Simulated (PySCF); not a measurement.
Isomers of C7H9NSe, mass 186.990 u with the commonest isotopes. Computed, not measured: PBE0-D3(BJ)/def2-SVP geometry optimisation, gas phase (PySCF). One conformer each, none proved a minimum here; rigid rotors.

Task: Order these by dipole moment, largest first.
A. `[CH2:1]=[CH:2][c:3]1[cH:4][n:5][se:6][c:7]1[CH2:8][CH3:9]` with C1–C2–C3–C4 -11°, Se6–C7–C8–C9 97°
B. `[CH2:1]=[C:2]([Se:3][CH3:4])[n:5]1[cH:6][cH:7][cH:8][cH:9]1` with C1–C2–Se3–C4 -15°, C1–C2–N5–C6 140°
C. `[CH3:1]/[CH:2]=[C:3](/[CH3:4])[c:5]1[cH:6][se:7][cH:8][n:9]1` with C2–C3–C5–C6 180°

Result: A (2.84 D), B (2.31 D), C (1.13 D).

Task: Order these by out-of-plane moment Σ m c² = (Ia + Ib − Ic)/2, smallest first.
A. `[CH2:1]=[CH:2][c:3]1[cH:4][n:5][se:6][c:7]1[CH2:8][CH3:9]` with C1–C2–C3–C4 -11°, Se6–C7–C8–C9 97°
B. `[CH3:1]/[CH:2]=[C:3](/[CH3:4])[c:5]1[cH:6][se:7][cH:8][n:9]1` with C2–C3–C5–C6 180°
C. `[CH2:1]=[C:2]([Se:3][CH3:4])[n:5]1[cH:6][cH:7][cH:8][cH:9]1` with C1–C2–Se3–C4 -15°, C1–C2–N5–C6 140°

Result: B (3.13 u·Å²), A (20.53 u·Å²), C (23.07 u·Å²).

Task: Order these by rotational constant B, largest first.
A. `[CH2:1]=[C:2]([Se:3][CH3:4])[n:5]1[cH:6][cH:7][cH:8][cH:9]1` with C1–C2–Se3–C4 -15°, C1–C2–N5–C6 140°
B. `[CH2:1]=[CH:2][c:3]1[cH:4][n:5][se:6][c:7]1[CH2:8][CH3:9]` with C1–C2–C3–C4 -11°, Se6–C7–C8–C9 97°
C. `[CH3:1]/[CH:2]=[C:3](/[CH3:4])[c:5]1[cH:6][se:7][cH:8][n:9]1` with C2–C3–C5–C6 180°

Result: B (983.0 MHz), A (698.0 MHz), C (661.5 MHz).

```tsv
SMILES	point group	Ia (u·Å²)	Ib (u·Å²)	Ic (u·Å²)	κ	μa (D)	μb (D)	μc (D)
C=C([Se]C)n1cccc1	C1	169.45	724.06	847.37	-0.91	2.03	1.03	0.40
C=Cc1cn[se]c1CC	C1	316.68	514.12	789.74	-0.28	1.46	2.41	0.42
C/C=C(/C)c1c[se]cn1	Cs	196.52	763.96	954.22	-0.87	0.89	0.69	0.00
```

Time and hardware: 3 timed runs behind this (PBE0-D3(BJ)/def2-SVP geometry optimisation; inputs of 18 atoms) took 2 to 10 min of wall time each, on one thread of Arm Neoverse V1 (where recorded). Some hosts were shared with other jobs, which can slow a run.
